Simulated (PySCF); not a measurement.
Candidate structures and what became of them. [PH3]+. Multiplicity 2 throughout.

The numbers are results of PBE0-D3(BJ)/def2-SVP, unrestricted, density fitting as run in PySCF 2.14.0, not measurements.

```csv
,start,first stationary point,final structure,point group,ΔE (kcal/mol)
A,T-shaped,first-order saddle (D3h; trigonal planar; against the end: another conformation or arrangement),"same bonds, pyramidal, angles summing to 341°",C3v,0.0
B,trigonal planar,first-order saddle (D3h; trigonal planar; against the end: another conformation or arrangement),"same bonds, pyramidal, angles summing to 341°",C3v,0.0
C,"pyramidal, angles summing to 284°",minimum,"same bonds, pyramidal, angles summing to 341°",C3v,0.0
```

A symmetric start tends to keep its symmetry and may stop on a saddle point; such points were followed down their imaginary modes. ΔE is the electronic energy of the final structure above the lowest one found. Bonds are judged by distance (1.2 times the sum of covalent radii, 1.32 for bridging hydrogen, 1.5 where pieces are held stiffly; atoms across a flat four-ring of two O, N, S or halogen bridges, and doubly bridged s-block atoms, are not joined). A few starts can't show that the lowest structure is among them.
